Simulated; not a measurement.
Task: The table gives one normalised radial function P(r) = r R(r) of Bh4+ in [Hg] 5f14 6p5.75 6d3 7d0.25 (r in bohr). Calculated with a radial shooting solver on a logarithmic mesh with Libxc functionals: scalar-relativistic Kohn-Sham, BLYP, spin-polarised, spherical densities, point nucleus; open shells are filled with parallel spins first (spin-orbit coupling, left out, can overturn this in heavy ions).

r         P
0.001715   0.0107
0.002362   0.0173
0.003279   0.0280
0.004515   0.0443
0.006268   0.0691
0.008632   0.1030
0.01198    0.1466
0.0165     0.1899
0.02291    0.2137
0.03155    0.1815
0.04379    0.0566
0.06031   -0.1392
0.08372   -0.2854
0.1153    -0.1792
0.16       0.1918
0.2204     0.3956
0.306      0.0135
0.4213    -0.5262
0.5802    -0.3469
0.8055     0.5144
1.109      1.0429
1.54       0.8445
2.121      0.3791
2.944      0.0884
4.054      0.0095
5.628      0.0003
7.75       0.0000
10.76      0.0000

Which n and l does it have? It may be an empty orbital.

Result: n = 6, l = 1: the number of nodes gives n - l - 1 = 4, the rise at small r (about r^(l+1), flatter next to the nucleus through relativity) gives l, and the extent must fit the shell. The curve is that of 6p down; the table hardly tells the two spins apart. 6p down: eigenvalue -85.619 eV, 4 radial nodes at r = 0.0484, 0.137, 0.308, 0.670 bohr, <r> = 1.30 bohr, 90 % of the charge inside 1.86 bohr.

Timing: the run behind this needed 0.54 s on one thread (processor not recorded).
